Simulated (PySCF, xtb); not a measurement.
C₂H₆O₂, SMILES OCCO. Other conformers were not sampled.

Harmonic wavenumbers (cm⁻¹) from GFN2-xTB (xtb 6.7.1) at its own minimum, in rising order: 119, 284, 309, 446, 492, 878, 909, 1052, 1074, 1125, 1145, 1217, 1240, 1314, 1339, 1366, 1461, 1472, 2882, 2896, 2914, 2990, 3524, 3577.

**Question.** What does PBE-D3(BJ)/def2-SVP (PySCF) give at its own minimum? (Estimate from the structure and the level; the computed values follow.)

**Answer.** 177, 271, 327, 505, 531, 863, 885, 1047, 1060, 1105, 1150, 1216, 1248, 1333, 1374, 1401, 1430, 1440, 2884, 2904, 2957, 3016, 3635, 3740. Paired by order, the mean absolute difference is 33 cm⁻¹ and the zero-point energies are 51.5 and 52.2 kcal/mol.
